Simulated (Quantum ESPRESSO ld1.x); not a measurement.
Results of a calculation; reference values are marked as such.
Md LXXIX, 23 electrons, occupied as [Ar] 3d5. Level of theory: Dirac Kohn-Sham, relativistic LDA (MacDonald-Vosko exchange, VWN5 correlation), spin-unpolarised, spherical densities, point nucleus; open shells fill j = l - 1/2 first (ld1.x of Quantum ESPRESSO 7.5).

Normalised radial functions P(r) = r R(r) (large component), r in bohr:

```
   r/bohr * 3d3/2, o 3d5/2 (the largest magnitude, 3.06, reaches the edge; | marks zero, & curves that meet)
0.0008493 &
 0.001054 &
 0.001308 &
 0.001624 &
 0.002015 &
 0.002501 &
 0.003104 &
 0.003821 &
 0.004743 &
 0.005886 &
 0.007306 o*
 0.009067 |&
  0.01125 |o*
  0.01397 | o*
  0.01733 |   o*
  0.02151 |      o*
  0.02649 |         o  *
  0.03287 |               o  *
   0.0408 |                      o  *
  0.05063 |                                o  *
  0.06284 |                                         o  *
  0.07799 |                                                 o *
   0.0968 |                                                     o*
   0.1201 |                                                  *o
   0.1491 |                                       * o
   0.1836 |                          * o
   0.2278 |             * o
   0.2828 |    *o
   0.3509 |*o
   0.4356 &
```

3d3/2: eigenvalue -10621.2 eV, 0 radial nodes, <r> = 0.113 bohr, 90 % of the charge inside 0.174 bohr. 3d5/2: eigenvalue -10303.9 eV, 0 radial nodes, <r> = 0.118 bohr, 90 % of the charge inside 0.180 bohr.

Time and hardware: the calculation behind this took 0.63 s (wall time) on one thread of Intel Xeon at 2.6 GHz. The host was shared with other jobs.
